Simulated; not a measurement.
`NCBBr` + `C[SiH2][GeH2][CH3]` → `C[SiH2]BBr` + `[CH3][GeH2][CH2]N`  (redistribution)

Program: an electronic-structure code. Geometries: PBE0-D4/def2-TZVP. ΔE: electronic, gas phase. CCSD(T)/CBS is the MP2 limit (def2-TZVPP, def2-QZVPP) plus CCSD(T) − MP2 in def2-TZVPP, frozen cores. DFT in def2-TZVPP. B3LYP here is the variant with VWN-RPA as its local correlation; programs differ in this. For Br, Ge outer-core shells are correlated without core-valence functions, which leaves a few kJ/mol of doubt a bond. Scalar relativity is left out up to krypton. One conformer a species, not always the lowest.

```csv
level,ΔE (eV)
PBE0-D4,0.71
PBE0,0.70
B3LYP,0.67
HF/def2-TZVPP,0.62
MP2/def2-TZVPP,0.63
CCSD(T)/def2-TZVPP,0.61
HF/def2-QZVPP,0.63
SCS-MP2/def2-QZVPP,0.61
```

Question: What does CCSD(T)/CBS give? (An estimate is asked.)

Answer: Computed: +0.62 eV. The listed levels differ from it by 0.09, 0.08, 0.05, 0.00, 0.01, -0.01, 0.01, -0.01 eV.

Largest T1 diagnostic among the species: 0.011.

CCSD(T)/CBS has its own doubt, a few kJ/mol and more with outer-core shells, so smaller differences from it don't rank the levels.

Wall times of runs on species here: CCSD(T)/def2-TZVPP single point (4 runs), 4 s to 5 min each. They ran on 2 to 4 threads of various AMD EPYC, Arm Neoverse and Intel Xeon processors, plus one NVIDIA H100 GPU for one of the runs. Shared hosts and GPUs; development build.
